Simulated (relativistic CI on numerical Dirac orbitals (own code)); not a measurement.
**Electric-dipole transitions in Rn³⁸⁺**

Method of calculation: Dirac-Coulomb-Breit CI, separate exchange-only KLI orbitals for each configuration, model QED (radiative potential, 1s self-energy scaled to tabulated hydrogen-like ionisation energies), unscaled Slater integrals (own radial code, finite nucleus).

Configuration list (outside the closed core [Ar] 3d10): 4s2 4p6 4d10 4f2, 4s2 4p6 4d9 4f3, 4s2 4p6 4d10 4f 5s, 4s2 4p5 4d10 4f3, 4s2 4p6 4d10 4f 5p, 4s2 4p6 4d10 5s2, 4s 4p6 4d10 4f3, 4s2 4p6 4d10 5s 5p, 4s2 4p6 4d10 4f 5d, 4s2 4p6 4d9 4f2 5s, 4s2 4p6 4d10 5p2, 4s2 4p6 4d10 5s 5d, 4s2 4p6 4d9 4f 5s2, 4s2 4p6 4d10 4f 5f, 4s2 4p6 4d9 4f2 5p, 4s2 4p6 4d10 5p 5d. Levels of other configurations are missing.

| λ vac (nm) | Lower | Upper | A (s⁻¹) | log gf | S velocity/length |
| --- | --- | --- | --- | --- | --- |
| 4.2109 | 4s2 4p6 4d10 4f2 3H_4 [1] | 4s2 4p6 4d9 4f3 3G°_3 [164] | 5.11e+10 | -1.02 | 0.63 |
| 4.2221 | 4s2 4p6 4d10 4f2 3H_4 [1] | 4s2 4p6 4d9 4f3 3D°_3 [159] | 6.07e+10 | -0.94 | 0.65 |
| 4.2466 | 4s2 4p6 4d10 4f2 3H_5 [3] | 4s2 4p6 4d9 4f3 1G°_4 [200] | 8.90e+10 | -0.66 | 0.64 |
| 4.2588 | 4s2 4p6 4d10 4f2 3H_5 [3] | 4s2 4p6 4d9 4f3 3G°_4 [193] | 6.38e+10 | -0.81 | 0.64 |
| 4.2656 | 4s2 4p6 4d10 4f2 3F_2 [2] | 4s2 4p6 4d9 4f3 3G°_3 [164] | 5.86e+10 | -0.95 | 0.77 |
| 4.2684 | 4s2 4p6 4d10 4f2 3H_4 [1] | 4s2 4p6 4d9 4f3 3I°_5 [141] | 3.16e+11 | -0.02 | 0.78 |
| 4.2771 | 4s2 4p6 4d10 4f2 3F_2 [2] | 4s2 4p6 4d9 4f3 3D°_3 [159] | 6.57e+10 | -0.90 | 0.78 |
| 4.2809 | 4s2 4p6 4d10 4f2 3F_3 [5] | 4s2 4p6 4d9 4f3 1G°_4 [200] | 6.71e+10 | -0.78 | 0.75 |
| 4.2818 | 4s2 4p6 4d10 4f2 3F_3 [5] | 4s2 4p6 4d9 4f3 3F°_3 [199] | 9.56e+10 | -0.74 | 0.74 |
| 4.2901 | 4s2 4p6 4d10 4f2 3H_5 [3] | 4s2 4p6 4d9 4f3 3H°_6 [184] | 5.24e+10 | -0.73 | 0.78 |
| 4.2918 | 4s2 4p6 4d10 4f2 1G_4 [4] | 4s2 4p6 4d9 4f3 3F°_3 [192] | 5.27e+10 | -0.99 | 0.62 |
| 4.2928 | 4s2 4p6 4d10 4f2 3F_2 [2] | 4s2 4p6 4d9 4f3 3F°_2 [152] | 9.15e+10 | -0.90 | 0.71 |
| 4.2946 | 4s2 4p6 4d10 4f2 3H_5 [3] | 4s2 4p6 4d9 4f3 3H°_5 [180] | 4.09e+10 | -0.91 | 0.68 |
| 4.2948 | 4s2 4p6 4d10 4f2 3F_3 [5] | 4s2 4p6 4d9 4f3 3F°_3 [192] | 4.96e+10 | -1.02 | 0.64 |
| 4.3085 | 4s2 4p6 4d10 4f2 3H_5 [3] | 4s2 4p6 4d9 4f3 3H°_6 [177] | 9.02e+10 | -0.49 | 0.76 |
| 4.3093 | 4s2 4p6 4d10 4f2 1G_4 [4] | 4s2 4p6 4d9 4f3 3G°_5 [190] | 4.86e+10 | -0.83 | 0.73 |
| 4.3101 | 4s2 4p6 4d10 4f2 1G_4 [4] | 4s2 4p6 4d9 4f3 3F°_4 [189] | 3.92e+10 | -1.01 | 0.71 |
| 4.3162 | 4s2 4p6 4d10 4f2 3H_5 [3] | 4s2 4p6 4d9 4f3 3I°_6 [175] | 3.02e+10 | -0.96 | 0.83 |
| 4.3184 | 4s2 4p6 4d10 4f2 3H_5 [3] | 4s2 4p6 4d9 4f3 3G°_5 [174] | 4.27e+10 | -0.88 | 0.69 |
| 4.3197 | 4s2 4p6 4d10 4f2 1G_4 [4] | 4s2 4p6 4d9 4f3 3F°_3 [186] | 6.08e+10 | -0.92 | 0.62 |
| 4.3217 | 4s2 4p6 4d10 4f2 3H_4 [1] | 4s2 4p6 4d9 4f3 3H°_5 [123] | 2.33e+10 | -1.14 | 0.81 |
| 4.3266 | 4s2 4p6 4d10 4f2 1G_4 [4] | 4s2 4p6 4d9 4f3 3H°_5 [180] | 6.91e+10 | -0.67 | 0.72 |
| 4.3278 | 4s2 4p6 4d10 4f2 3H_5 [3] | 4s2 4p6 4d9 4f3 5L°_6 [168] | 3.04e+10 | -0.95 | 0.77 |
| 4.3322 | 4s2 4p6 4d10 4f2 3H_4 [1] | 4s2 4p6 4d9 4f3 3F°_3 [115] | 4.67e+10 | -1.04 | 0.64 |
| 4.3384 | 4s2 4p6 4d10 4f2 1G_4 [4] | 4s2 4p6 4d9 4f3 3G°_4 [178] | 6.46e+10 | -0.79 | 0.69 |
| 4.3441 | 4s2 4p6 4d10 4f2 3H_6 [7] | 4s2 4p6 4d9 4f3 3I°_7 [197] | 4.33e+10 | -0.74 | 0.77 |
| 4.3472 | 4s2 4p6 4d10 4f2 3H_5 [3] | 4s2 4p6 4d9 4f3 3F°_4 [163] | 4.76e+10 | -0.92 | 0.62 |
| 4.3473 | 4s2 4p6 4d10 4f2 3H_4 [1] | 4s2 4p6 4d9 4f3 3H°_4 [109] | 1.32e+11 | -0.47 | 0.69 |
| 4.3559 | 4s2 4p6 4d10 4f2 3F_3 [5] | 4s2 4p6 4d9 4f3 5F°_2 [172] | 1.23e+11 | -0.76 | 0.64 |
| 4.3618 | 4s2 4p6 4d10 4f2 3F_3 [5] | 4s2 4p6 4d9 4f3 3G°_3 [169] | 4.79e+10 | -1.02 | 0.70 |
| 4.3662 | 4s2 4p6 4d10 4f2 3F_2 [2] | 4s2 4p6 4d9 4f3 3F°_2 [127] | 4.87e+10 | -1.16 | 0.71 |
| 4.3694 | 4s2 4p6 4d10 4f2 3H_6 [7] | 4s2 4p6 4d9 4f3 3H°_6 [188] | 1.32e+11 | -0.31 | 0.68 |
| 4.3708 | 4s2 4p6 4d10 4f2 3F_2 [2] | 4s2 4p6 4d9 4f3 3D°_1 [125] | 1.19e+11 | -0.99 | 0.65 |
| 4.3837 | 4s2 4p6 4d10 4f2 3F_2 [2] | 4s2 4p6 4d9 4f3 3G°_3 [121] | 3.57e+10 | -1.14 | 0.77 |
| 4.3840 | 4s2 4p6 4d10 4f2 3H_6 [7] | 4s2 4p6 4d9 4f3 3I°_7 [182] | 7.33e+10 | -0.50 | 0.77 |
| 4.3844 | 4s2 4p6 4d10 4f2 3H_5 [3] | 4s2 4p6 4d9 4f3 3H°_6 [150] | 9.00e+10 | -0.47 | 0.76 |
| 4.3874 | 4s2 4p6 4d10 4f2 3H_4 [1] | 4s2 4p6 4d9 4f3 3G°_4 [93] | 4.46e+10 | -0.94 | 0.67 |
| 4.3970 | 4s2 4p6 4d10 4f2 3H_5 [3] | 4s2 4p6 4d9 4f3 3H°_5 [145] | 4.12e+10 | -0.88 | 0.68 |
| 4.4053 | 4s2 4p6 4d10 4f2 1G_4 [4] | 4s2 4p6 4d9 4f3 3G°_5 [154] | 3.07e+10 | -1.01 | 0.77 |
| 4.4085 | 4s2 4p6 4d10 4f2 3H_6 [7] | 4s2 4p6 4d9 4f3 3I°_6 [175] | 3.66e+10 | -0.86 | 0.69 |
| 4.4428 | 4s2 4p6 4d10 4f2 3F_4 [10] | 4s2 4p6 4d9 4f3 3G°_5 [196] | 5.36e+10 | -0.76 | 0.72 |
| 4.4611 | 4s2 4p6 4d10 4f2 1I_6 [11] | 4s2 4p6 4d9 4f3 3I°_7 [197] | 4.09e+10 | -0.74 | 0.76 |
| 4.4644 | 4s2 4p6 4d10 4f2 3F_3 [5] | 4s2 4p6 4d9 4f3 3F°_4 [135] | 3.44e+10 | -1.03 | 0.75 |
| 4.4811 | 4s2 4p6 4d10 4f2 3H_6 [7] | 4s2 4p6 4d9 4f3 3I°_7 [149] | 2.93e+10 | -0.88 | 0.78 |
| 4.5031 | 4s2 4p6 4d10 4f2 1I_6 [11] | 4s2 4p6 4d9 4f3 3I°_7 [182] | 5.23e+10 | -0.62 | 0.77 |

Terms are leading LS components. Brackets give the number of a level in order of energy, since labels repeat. The list gives strong lines, with weight on those to low levels, among the lowest 200 of 1671 levels, so that lines to higher ones, which can be the strongest, are missing. Levels whose partners in the same complex of configurations lie outside the list can be far off, and so can their lines. Rates are taken at the computed energies, electric ones in the length gauge. A velocity-to-length ratio far from 1 marks an uncertain rate.

At this charge energies of transitions that change n are usually good to better than 1 %, and those within a shell (Δn = 0) to a few per cent. Terms inside the open d or f shell come out 10 to 20 % too wide with unscaled integrals.

LS names give the leading component of a level, which can be under half, so a name can repeat, a term be missing and a line seem to break the LS rules.

Run time: the run behind this took 1.7 s (wall time) on one thread (processor not recorded).
